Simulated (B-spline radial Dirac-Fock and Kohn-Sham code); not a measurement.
## Form factor and incoherent scattering function of Es

System: the Es atom, [Rn] 5f10 6d1 7s2 (an excited configuration).

Level of theory: Dirac-Fock densities; an atomic code on a B-spline grid. f₀ is the Fourier transform of the spherical electron density, S the Waller-Hartree incoherent function, and s = sin θ/λ. The electron scattering factor follows from the Mott-Bethe formula f_e = 0.023934 Å⁻¹·(Z − f₀)/s².

```
s (Å⁻¹)      f₀       S  f_e (Å)
      0  99.000   0.000        –
   0.05  97.355   2.134   15.745
    0.1  93.514   5.791   13.130
   0.15  88.963   9.253   10.677
    0.2  84.243  12.538    8.830
   0.25  79.511  15.530    7.463
    0.3  74.917  18.293    6.405
   0.35  70.592  20.924    5.550
    0.4  66.615  23.435    4.844
   0.45  63.002  25.802    4.255
    0.5  59.735  28.025    3.759
    0.6  54.084  32.130    2.986
    0.7  49.358  35.913    2.425
    0.8  45.333  39.416    2.007
    0.9  41.857  42.656    1.688
      1  38.819  45.667    1.440
    1.1  36.126  48.468    1.244
    1.2  33.703  51.042    1.085
    1.4  29.444  55.463    0.849
    1.6  25.773  59.023    0.685
    1.8  22.628  62.013    0.564
      2  20.018  64.671    0.473
    2.5  15.658  70.502    0.319
      3  13.303  75.390    0.228
    3.5  11.627  79.257    0.171
      4  10.076  82.197    0.133
      5   7.410  86.290    0.088
      6   5.775  89.100    0.062
```

f₀ starts at the number of electrons, 99, and has fallen to half at s ≈ 0.70 Å⁻¹. The sum of ⟨r²⟩ over the electrons is 96.31 bohr². It fixes the forward electron scattering factor, f_e(0) = (a₀/3)Σ⟨r²⟩ = 16.989 Å.

Values without a named source are computed, but for edge energies of neutral atoms, which are taken from tables.
